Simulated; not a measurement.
Program: an electronic-structure code.

Input file:

```yaml
crystal:
  lattice:
    - [12.16, 0.0, 0.0]
    - [0.0, 12.16, 0.0]
    - [0.0, 0.0, 12.16]
  atoms:
    - { symbol: Sr, position: [0.49517684, -0.03477692, 0.01799507] }
    - { symbol: Sr, position: [0.76028966, 0.25676493, -0.00281531] }
    - { symbol: Sr, position: [0.72367201, 0.0024515, 0.21436313] }
    - { symbol: Sr, position: [0.0083314, -0.00815465, 0.04534519] }
    - { symbol: Sr, position: [0.22504189, 0.24603632, -0.02573341] }
    - { symbol: Sr, position: [0.53780548, 0.482638, 0.05407365] }
    - { symbol: Sr, position: [0.75693113, 0.68247186, -0.0408993] }
    - { symbol: Sr, position: [0.23744307, 0.0371018, 0.26269747] }
    - { symbol: Sr, position: [0.52090584, 0.21109798, 0.25943492] }
    - { symbol: Sr, position: [0.77437851, 0.48252972, 0.25112523] }
    - { symbol: Sr, position: [0.4348591, 0.0010146, 0.50305702] }
    - { symbol: Sr, position: [0.7842744, 0.27390534, 0.50222928] }
    - { symbol: Sr, position: [0.74265204, 0.00693525, 0.73378204] }
    - { symbol: Sr, position: [0.00047071, 0.49778197, 0.02366613] }
    - { symbol: Sr, position: [0.21814992, 0.73975236, 0.04616773] }
    - { symbol: Sr, position: [-0.02317675, 0.25681155, 0.23044789] }
    - { symbol: Sr, position: [0.21376747, 0.50012173, 0.27444668] }
    - { symbol: Sr, position: [0.44984612, 0.74120376, 0.23209176] }
    - { symbol: Sr, position: [-0.01394553, 0.00366901, 0.5027685] }
    - { symbol: Sr, position: [0.2483008, 0.26151012, 0.54478196] }
    - { symbol: Sr, position: [0.44867662, 0.52565512, 0.51993601] }
    - { symbol: Sr, position: [0.72204793, 0.75091642, 0.48672966] }
    - { symbol: Sr, position: [0.22588851, -0.06558808, 0.73133733] }
    - { symbol: Sr, position: [0.50641717, 0.22459905, 0.7945044] }
    - { symbol: Sr, position: [0.71252093, 0.49058935, 0.70645634] }
    - { symbol: Sr, position: [-0.03031334, 0.7325151, 0.22893725] }
    - { symbol: Sr, position: [-0.05032433, 0.54075362, 0.49291781] }
    - { symbol: Sr, position: [0.27126531, 0.74208381, 0.43936222] }
    - { symbol: Sr, position: [-0.01418005, 0.27674328, 0.74826646] }
    - { symbol: Sr, position: [0.23372096, 0.52773612, 0.76735122] }
    - { symbol: Sr, position: [0.51962317, 0.73386501, 0.76317951] }
    - { symbol: Sr, position: [-0.03175479, 0.72940492, 0.72925254] }
    - { symbol: C, position: [-0.0104253, 0.53035392, 0.2355709] }
basis:
  ecutwfc: 420.0
kpoints:
  mp_grid: { grid: [1, 1, 1] }
hamiltonian:
  xc: pbe
scf:
  occupations: { method: fermi_dirac, width: 0.15 }
  lower_state_search: "off"
  max_iter: 84
md:
  timestep: 1
  n_steps: 25
  ensemble: nvt_langevin
  initial_velocities: maxwell_boltzmann
  seed: 642642
  friction: 0.005
```

Run as:

```bash
$ dft run input.yaml --threads 4 --pin off --max-ram 10240MiB --backend cpu --events-out ev --progress --plain --runs-dir out
```

Q: Does this input run?

A: The program refused the input.

```
Error: invalid value for `md.temperature`: is required — the nvt_* ensembles, npt_langevin and the maxwell_boltzmann velocity draw need a target temperature in K
```

The PBE dynamics run behind this (33 atoms in its input) lasted 0.03 s of wall time on 4 threads of Intel Xeon Platinum 8259CL (Skylake/Cascade Lake). The host was shared with other jobs. The program was a development build.
